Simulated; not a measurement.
Consider the formal exchange of groups at a C–C bond: `CC/C=C(\F)Cl` + `[SiH3][SbH2]` → `CC[SiH2][SbH2]` + `C=C(F)Cl`.

Calculated with an electronic-structure code (gas phase, PBE0-D4/def2-TZVP geometries, no zero-point term in ΔE). CCSD(T)/CBS is the MP2 limit (def2-TZVPP, def2-QZVPP) plus CCSD(T) − MP2 in def2-TZVPP, frozen cores. def2 core potentials past Kr. For Sb outer-core shells are correlated without core-valence functions, which leaves a few kJ/mol of doubt a bond. One conformer a species, not always the lowest.

`CC/C=C(\F)Cl`:

Z-matrix (Å, degrees):
```
C
C 1 1.525
H 1 1.092 2 110.9
H 1 1.092 2 110.8 3 120.2
H 1 1.093 2 111.2 3 -119.9
C 2 1.492 1 112.2 3 61.8
H 2 1.096 1 109.2 3 -177.6
H 2 1.092 1 110.1 3 -60.9
C 6 1.321 2 124.5 1 -118.6
H 6 1.084 2 118.8 1 60.3
F 9 1.329 6 123.1 2 -0.8
Cl 9 1.711 6 125.3 2 179.3
```

`[SiH3][SbH2]`:

Cartesian coordinates in Å:
```
Si -0.228 -0.735 0.560
Sb -0.253 1.634 -0.445
H -1.586 -1.326 0.420
H 0.097 -0.635 2.007
H 0.759 -1.629 -0.099
H -0.244 0.995 -2.029
H 1.454 1.696 -0.414
```

`CC[SiH2][SbH2]`:

```xyz
13

C    -0.412   -1.672    0.243
C     0.299   -0.891   -0.857
Si    0.795    0.852   -0.351
Sb   -1.295    2.222    0.286
H    -0.655   -2.687   -0.079
H     0.206   -1.750    1.141
H    -1.349   -1.190    0.537
H    -0.333   -0.820   -1.748
H     1.209   -1.414   -1.170
H     1.452    1.554   -1.489
H     1.761    0.800    0.782
H    -0.318    3.494    0.871
H    -1.361    1.502    1.834
```

`C=C(F)Cl`:

```xyz
6

C     0.760    0.077   -0.046
C    -0.544   -0.042    0.108
F    -1.142    0.102    1.281
Cl   -1.662   -0.392   -1.136
H     1.379    0.301    0.812
H     1.209   -0.048   -1.019
```

```tsv
species	SCS-MP2/def2-TZVPP energy (Eh)
`CC/C=C(\F)Cl`	-715.08009
`[SiH3][SbH2]`	-531.57595
`CC[SiH2][SbH2]`	-610.03373
`C=C(F)Cl`	-636.62992
```

Work out ΔE.

ΔE = (-610.03373) + (-636.62992) − (-715.08009) − (-531.57595) = -0.00761 Eh = -20.0 kJ/mol. CCSD(T)/CBS gives -23.1 kJ/mol.

Largest T1 diagnostic among the species: 0.014.

In def2-TZVPP, CCSD(T) changes the Hartree–Fock value by −7.4 kJ/mol (the triples alone add −0.8 kJ/mol) and MP2 changes it by −10.1 kJ/mol. The D4 term adds −5.5 kJ/mol with B3LYP and −3.0 kJ/mol with PBE0; it sums over pairs of atoms, weighted by their polarisabilities, and B3LYP, whose exchange is more repulsive, gets the larger term.

B3LYP here is the variant with VWN-RPA as its local correlation; programs differ in this.

Wall-clock times of runs on species here (6 to 13 atoms): PBE0-D4/def2-TZVPP single point (4 runs), 2.4 to 3.4 s each on 2 to 4 threads; CCSD(T)/def2-QZVPP single point, 6.5 s on one NVIDIA H100 GPU, with 2 threads; MP2/def2-QZVPP single point (3 runs), 20 to 29 s each on 2 to 4 threads; PBE0-D4/def2-TZVP relaxation (4 runs), 16 to 36 s each on 2 to 4 threads; PBE0-D4/def2-TZVP vibrational analysis (2 runs), 73 to 92 s each on 2 threads; CCSD(T)/def2-TZVPP single point (4 runs), 21 s to 5.4 min each on 2 to 4 threads. They ran on Arm Neoverse V2 or Intel Xeon Platinum 8581C (where recorded). Some hosts and some GPUs were shared with other jobs. The program was a development build.
